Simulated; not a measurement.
Reactions of `C[NH][ZnH]`.

Calculated with an electronic-structure code (gas phase, PBE0-D4/def2-TZVP geometries, no zero-point term in ΔE). CCSD(T)/CBS adds triple-zeta CCSD(T) − MP2 to the extrapolated MP2 energy (def2 sets, frozen cores). This one scheme is used for every species, atoms too. DFT in def2-TZVPP. No spin–orbit coupling; open shells (•) take unrestricted orbitals. Spin–orbit coupling would lower the free atoms: a little for C. For Ge outer-core shells are correlated without core-valence functions, so the limit isn't a true one: a few kJ/mol of doubt a bond, and 10 to 20 or more in all where bonds break to atoms. Scalar relativity is left out up to krypton. One conformer a species, not always the lowest.

```
                                               reaction  MP2/CBS(def2) (eV)  HF/CBS(def2) (eV)  CCSD/CBS(def2) (eV)  r2SCAN-D4 (eV)  CCSD(T)/CBS(def2) (eV)
              `C[NH][ZnH]` → C• + 5 H• + N• + Zn (atom)               25.29              17.52                24.68           25.11                   25.03
`C[NH][ZnH]` + `[OH][GeH3]` → `[ZnH][O][GeH3]` + CH₃NH₂               -0.53              -0.68                -0.56           -0.52                   -0.54
                  `C[NH][ZnH]` + H₂ → `[ZnH2]` + CH₃NH₂                0.11              -0.32                -0.06           -0.01                    0.00
            `C[NH][ZnH]` + CH₃OH → `C[O][ZnH]` + CH₃NH₂               -0.26              -0.39                -0.29           -0.30                   -0.28
   `C[NH][ZnH]` + `O[SiH3]` → `[SiH3][O][ZnH]` + CH₃NH₂               -0.65              -0.87                -0.70           -0.64                   -0.67
            `C[NH][ZnH]` + CH₃SH → `C[S][ZnH]` + CH₃NH₂               -0.75              -0.86                -0.77           -0.76                   -0.76
               `C[NH][ZnH]` + H–F → `[F][ZnH]` + CH₃NH₂               -0.69              -1.04                -0.80           -0.81                   -0.76
 `C[NH][ZnH]` + `COB(O)Cl` → `COB(Cl)OC` + `[NH2][ZnH]`                0.05              -0.01                 0.03            0.03                    0.03
 `C[NH][ZnH]` + `S[SiH2]S` → `CS[SiH2]S` + `[NH2][ZnH]`               -0.51              -0.34                -0.44           -0.45                   -0.46
                        `C[NH][ZnH]` → `[ZnH2]` + `C=N`                1.65               1.11                 1.46            1.51                    1.46
```

Largest T1 diagnostic: 0.018, for `[F][ZnH]`.

Wall times of runs on species here (2 to 12 atoms): PBE0-D4/def2-TZVPP single point (20 runs), 0.05 to 4.4 s each on 2 to 4 threads; r2SCAN-D4/def2-TZVPP single point (20 runs), 0.2 to 6 s each on 2 to 4 threads; CCSD(T)/def2-TZVPP single point (12 runs), 0.1 s to 6 min each on 2 to 4 threads, plus one NVIDIA H100 GPU for one of the runs; PBE0-D4/def2-TZVP relaxation (20 runs), 0.15 s to 3.1 min each on 2 to 4 threads, plus one NVIDIA H100 GPU for one of the runs; PBE0-D4/def2-TZVP vibrational analysis (19 runs), 0.15 s to 3.7 min each on 2 to 4 threads. They ran on various AMD EPYC, Arm Neoverse and Intel Xeon processors (where recorded). Some hosts and some GPUs were shared, so the times are rough. The program was a development build.
